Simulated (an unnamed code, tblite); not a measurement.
Removing and adding an electron: Al(NH2tBu)Et3 (C₁₀H₂₆AlN). The state is a singlet with charge 0. Geometry: PBE-D4/def2-SVP. The unnamed code, gas phase; energy differences of separate SCF runs; the oxidised species was run as a doublet alone; the reduced species was run as a doublet alone.

```xyz
38

Al    0.853    0.273    0.119
N    -0.629   -0.800   -0.917
C    -1.981   -1.192   -0.384
C    -2.619   -2.216   -1.337
C    -1.784   -1.803    1.010
C    -2.843    0.075   -0.309
H    -0.753   -0.298   -1.812
H    -0.115   -1.661   -1.169
H    -2.736   -1.797   -2.358
H    -3.624   -2.514   -0.977
H    -2.003   -3.138   -1.408
H    -1.109   -2.682    0.973
H    -1.344   -1.064    1.708
H    -2.757   -2.135    1.422
H    -2.386    0.832    0.357
H    -2.976    0.529   -1.313
H    -3.849   -0.174    0.083
C    -0.025    1.750    1.155
C     1.023    2.689    1.785
H    -0.689    1.352    1.957
H    -0.691    2.345    0.488
H     0.576    3.539    2.349
H     1.684    2.150    2.499
H     1.690    3.135    1.015
C     1.837    0.903   -1.516
C     1.048    1.847   -2.437
H     2.224    0.034   -2.100
H     2.759    1.425   -1.167
H     1.620    2.197   -3.326
H     0.121    1.376   -2.846
H     0.708    2.758   -1.897
C     1.773   -1.185    1.149
C     3.209   -0.824    1.570
H     1.801   -2.118    0.535
H     1.181   -1.460    2.053
H     3.730   -1.640    2.120
H     3.844   -0.574    0.693
H     3.231    0.067    2.234
```

The xTB rows come from tblite.

Question: Estimate orbital energies and vertical ionisation energies and electron affinities at: GFN1-xTB; GFN2-xTB; PBE-D4/def2-SVP; PBE0-D4/def2-SVP.

Answer: 
```
           level  −HOMO (eV)  vertical IE (eV)  −LUMO (eV)  vertical EA (eV)  HOMO–LUMO gap (eV)  IE − EA (eV)                       remarks
        GFN1-xTB       10.00             12.36        4.33              2.34                5.67         10.01                             –
        GFN2-xTB        8.81             11.23        2.41              0.08                6.40         11.15                             –
 PBE-D4/def2-SVP        4.87                 –        0.35             -1.46                4.52             –  HOMO above zero (-1 doublet)
PBE0-D4/def2-SVP        6.14              7.87       -0.51             -1.76                6.65          9.63  HOMO above zero (-1 doublet)
```

Run but left out: PBE-D4/def2-SVP (charge +1 doublet: an occupied level 0.31 eV above an empty one).   A HOMO above zero means that the electron is unbound at that level or that self-interaction error raises the level; the energy of removing that electron tells which. Raw xTB energy differences between charge states are shifted by several eV; the methods need an empirical correction for them. Sets without diffuse functions give affinities that are too small. A negative affinity means that the extra electron isn't bound; its size then hangs on the basis.

Wall-clock times with 38 atoms in the input: PBE-D4/def2-SVP single point in the unnamed code (2 runs), 4.5 to 8.5 s each on 4 threads; PBE0-D4/def2-SVP single point in the unnamed code (3 runs), 8 to 83 s each on 4 threads. They ran on Intel Xeon 6975P-C. Each time covers all that its run computed. The hosts were shared, and the unnamed code was a development build.
